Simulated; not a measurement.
The gradient vanishes at this geometry of WH4 (point group Td).

```xyz
5

W      0.0001     0.0000     0.0001
H      1.6440     0.0048     0.4558
H     -0.3479     1.4138    -0.8891
H     -0.9775    -0.0477     1.3974
H     -0.3187    -1.3708    -0.9641
```
Charge 0, spin multiplicity 3.

Is this stationary point a minimum or a saddle point for r2SCAN/def2-TZVP with def2 ECPs, unrestricted as run? Give the evidence from the Hessian.

Minimum. Vibrational wavenumbers (cm⁻¹): 608, 608, 609, 687, 687, 1974 (the lowest ones). No other multiplicity that converged ends lower. At this point <S²> = 2.02. Spin–orbit coupling is left out, which matters for heavy atoms.
